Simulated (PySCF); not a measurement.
C₂H₇N₃Si.
Cartesian coordinates in Å at the GFN2-xTB level; atoms count from 1:
```xyz
13
C2H7N3Si angstrom
C     -1.957    0.136   -0.151
N     -0.608    0.563   -0.442
Si     0.762    0.097    0.476
N      2.108    0.691   -0.412
C      0.597   -1.773    0.563
N      0.515   -2.915    0.618
H     -1.931   -0.890    0.209
H     -2.563    0.171   -1.058
H     -2.440    0.758    0.611
H     -0.585    1.479   -0.866
H      0.930    0.562    1.858
H      2.141    0.536   -1.407
H      3.026    0.586   -0.017
```

Computed with delta-SCF UKS SCAN, pcX-2 on the ionised atom, pcseg-1 elsewhere, spin-free X2C (PySCF). These are vertical core ionisation energies against the vacuum level, from separate self-consistent calculations with and without the core hole.

Some binding energies are withheld.

```csv
atom(s),bonded to,level,binding energy (eV)
C1,N and 3 H,C 1s,291.80
C5,N (triple bond) and Si,C 1s,291.38
N2,"C, H and Si",N 1s,?
N4,2 H and Si,N 1s,405.10
N6,C (triple bond),N 1s,?
Si3,"2 N, C and H",Si 1s,1847.81
Si3,"2 N, C and H",Si 2p3/2,?
```

Problem. What is the N 1s binding energy of N6?

Solution. 404.93 eV (cyano nitrogen). The other listed N 1s value is that of N4; the shift against it is -0.17 eV.

Problem. What is the N 1s binding energy of N2 (atom 2)?

Solution. 404.81 eV (silicon-bound nitrogen). The other listed N 1s value is that of N4; the shift against it is -0.29 eV.

Problem. What is the Si 2p3/2 binding energy of Si3?

Solution. 107.78 eV (SiH silicon), with 2p1/2 at 108.41 eV.

The listed N 1s values span 0.29 eV, from N2 (bonded to C, H and Si) to N4 (bonded to 2 H and Si). The widest gap between neighbouring values is 0.17 eV, between 404.93 and 405.10 eV. Summing the Pauling electronegativity differences to the bonded atoms, each weighted by its formal bond order, gives -2.47 for the lowest site and -2.82 for the highest; the largest sum, -1.47, belongs to N6, 0.17 eV below the top. The smallest sum, -2.82, belongs to N4, 0.29 eV above the lowest.

Problem. Which photon energy gives electrons from Si 2p3/2 of Si3 a kinetic energy of 100 eV, and what is their de Broglie wavelength?

Solution. hν = 107.78 + 100 = 207.78 eV, recoil neglected; λ = 12.264 Å/√(E/eV) = 1.23 Å.

Spin–orbit coupling isn't in the SCF: each 2p doublet comes from a relaxed spin-free hole plus a matrix of the shell (mean-field spin–orbit coupling and the ground-state 2p splitting), with 2p3/2 averaged over its two sublevels. 2p1/2 minus 2p3/2 (ligand field included): Si 0.63 eV. The structure is a single GFN2-xTB conformer in the gas phase; no vibrational or solvent corrections.

Cost: the PySCF run behind this (13 atoms in its input) took 60 s on one thread (processor not recorded).
